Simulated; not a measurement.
Isomers of C3H8BN, relaxed with PBE0-D4/def2-TZVP; electronic energies, one conformer each and not always the lowest. Functionals use def2-TZVPP; CBS adds triple-zeta CCSD(T) − MP2 to the MP2 limit of def2-TZVPP and def2-QZVPP.

(1) Order them by energy at frozen-core CCSD(T)/CBS, lowest first. (Estimate.)
A. `BN(C)C=C`
B. `CC1(C)BN1`
C. `CCN1BC1`
D. `BNC(=C)C`
E. `CN1CBC1`

(2) How do MP2/CBS(def2), B3LYP-D4, PBE-D4, r2SCAN-D4 place them (kcal/mol, against `BNC(=C)C`)? (Estimate.)

Answers

(1) D (0.0 kcal/mol), A (8.3 kcal/mol), B (23.6 kcal/mol), C (29.1 kcal/mol), E (51.4 kcal/mol).

(2) The program gave:
| isomer | MP2/CBS(def2) | B3LYP-D4 | PBE-D4 | r2SCAN-D4 |
| --- | --- | --- | --- | --- |
| `CN1CBC1` | 50.9 | 53.3 | 49.1 | 51.1 |
| `CCN1BC1` | 27.4 | 30.2 | 26.3 | 28.2 |
| `BN(C)C=C` | 8.5 | 8.3 | 8.7 | 9.1 |
| `CC1(C)BN1` | 21.6 | 26.0 | 21.5 | 23.0 |

B3LYP here is the variant with VWN-RPA as its local correlation; programs differ in this.

Wall-clock times of runs on species here: PBE0-D4/def2-TZVP vibrational analysis (2 runs), 2.3 to 2.7 min each. They ran on 4 threads of Intel Xeon Platinum 8488C (where recorded). Some shared hosts; development build.
